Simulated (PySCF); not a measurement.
Compounds:
1. SMILES C=C(OCC)C(N)=O, C5H9NO2
2. `Cc1cnoc1[SiH3]`, C4H7NOSi
3. `C=Cc1nnncc1F`, C5H4FN3
4. SMILES C1(=CC(Cl)Cl)C=CC=C1, C7H6Cl2
5. `n1c([SiH3])cc(C)c(F)n1`, C5H7FN2Si
6. SMILES CN(C)Cc1cnoc1[SiH3], C6H12N2OSi
7. `CNC(=O)[C@@H](C)C=O`, C5H9NO2

[PySCF: GFN2-xTB structure; σ from GIAO-PBE0/pcSseg-1; one averaged value for each set of equivalent atoms; in vacuum; single conformer; no relativistic terms]

δ = σ(ref) − σ, references computed at the same level: ¹H (σref 31.72), ¹³C (σref 186.93) against TMS. Acid and N–H amide carbonyl carbons lie up to 10 ppm further downfield in solution (hydrogen bonding). Shifts are as computed. Against solution values, carbons near 30 ppm lie about +3 ppm off and those near 130 ppm about +5 ppm; carbons on Cl a further +6 ppm. Of 1211 compounds with measured shifts, 218 miss one by over three times the rms of a fit or turn the order of signals round; such compounds aren't used in these exercises. Groups on amide-type nitrogens are kept apart (slow C–N rotation). Carbons bonded to Cl come out too deshielded. OH and NH positions are gas-phase values without hydrogen bonding to other molecules.

Task: Which show a ¹³C signal above 185 ppm?

Result: 7 (214.3: aldehyde carbonyl carbon).

Task: Which show a ¹³C signal between 60 and 100 ppm?

Result: 1 (95.7, 66.2: β carbon of a C=C–C=O unit, sp3 CH2 bonded to O); 4 (82.8: allylic sp3 CH bonded to 2 Cl).

Task: Which give exactly 7 ¹³C signals?

Result: 4 (δ 149.0, 144.1, 143.3, 142.2, 133.4, 122.8, 82.8).

Timing: 7 timed runs behind this (PBE0/pcSseg-1 NMR shielding; inputs of 13 to 22 atoms) needed 24 s to 1.8 min of wall time each (median 43 s), on one thread of various Arm Neoverse and Intel Xeon processors (where recorded). Some hosts were shared with other jobs, which can slow a run.
